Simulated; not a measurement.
One change: `C[O][Ga]([F])[GaH2]` becomes `C[O][Ga]([F])[Cl]`.

PBE0-D4/def2-TZVP geometries, multiplicity 1. Each molecule was computed in one conformer, which needn't be the lowest.

Scalar relativity is left out up to krypton.

```json
{"property": "HOMO–LUMO gap (PBE0/def2-TZVPP) / eV", "`C[O][Ga]([F])[GaH2]`": "5.06"}
{"property": "HOMO–LUMO gap (ωB97M-V/def2-TZVPP) / eV", "`C[O][Ga]([F])[GaH2]`": "8.91"}
{"property": "zero-point energy (PBE0-D4/def2-TZVP) / kJ/mol", "`C[O][Ga]([F])[GaH2]`": "149.9"}
{"property": "HOMO energy (PBE/def2-TZVPP) / eV", "`C[O][Ga]([F])[GaH2]`": "-6.46"}
{"property": "HOMO energy (PBE0/def2-TZVPP) / eV", "`C[O][Ga]([F])[GaH2]`": "-7.72"}
{"property": "LUMO energy (B3LYP/def2-TZVPP) / eV", "`C[O][Ga]([F])[GaH2]`": "-2.92"}
```

Task: Give the same properties after the change, and the shifts. (Best estimate.)

Result: The calculation gave: 
```tsv
property	`C[O][Ga]([F])[Cl]`	shift
HOMO–LUMO gap (PBE0/def2-TZVPP) / eV	7.04	1.98
HOMO–LUMO gap (ωB97M-V/def2-TZVPP) / eV	11.38	2.47
zero-point energy (PBE0-D4/def2-TZVP) / kJ/mol	118.8	-31.1
HOMO energy (PBE/def2-TZVPP) / eV	-7.04	-0.58
HOMO energy (PBE0/def2-TZVPP) / eV	-8.58	-0.86
LUMO energy (B3LYP/def2-TZVPP) / eV	-1.90	1.02
```

With PBE0 the HOMO falls by 0.86 eV and the LUMO rises by 1.12 eV, so the gap widens by about 1.98 eV. PBE moves the HOMO by -0.58 eV and ωB97M-V by -1.15 eV. The zero-point energy changes by -31.1 kJ/mol with -6 modes.

Positive LUMOs are unbound, so they and the gaps depend on the basis.

B3LYP here is the variant with VWN-RPA as its local correlation; programs differ in this.

Wall times of runs on species here (8 to 10 atoms): PBE0-D4/def2-TZVPP single point (2 runs), 3.4 to 7.5 s each on 2 to 4 threads; PBE0-D4/def2-TZVP vibrational analysis (2 runs), 83 s to 2.6 min each on 2 to 4 threads, plus one NVIDIA H100 GPU for one of the runs. They ran on AMD EPYC 7R13 or Arm Neoverse V1. The hosts and some GPUs were shared, so the times are rough. The program was a development build.
